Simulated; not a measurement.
Species: Ge3+. Configuration: [Ne] 3s2 3p5.75 3d10 4s1.25 (fractional occupations, a model configuration). Method: Dirac Kohn-Sham, PBEsol, spin-unpolarised, spherical densities, finite nucleus; open shells fill j = l - 1/2 first; Fermi nuclear charge, rms radius 4.0742 fm; computed with a radial shooting solver on a logarithmic mesh with Libxc functionals.

Spin-orbit splittings of the eigenvalues, e(l+1/2) - e(l-1/2), with zeta = 2 splitting/(2l+1) and mean radii in bohr:

| shell | occ. | splitting (eV) | zeta (eV) | <r> j=l-1/2 | <r> j=l+1/2 |
|---|---|---|---|---|---|
| 2p | 6 | 31.85 | 21.24 | 0.1813 | 0.1849 |
| 3p | 5.75 | 4.306 | 2.870 | 0.6377 | 0.6482 |
| 3d | 10 | 0.6025 | 0.2410 | 0.7141 | 0.7187 |
| 4p | 0 | 0.4013 | 0.2676 | 2.101 | 2.126 |
| 4d | 0 | 0.03944 | 0.01577 | 3.029 | 3.037 |

The run behind this took 0.1 s on one thread (processor not recorded).
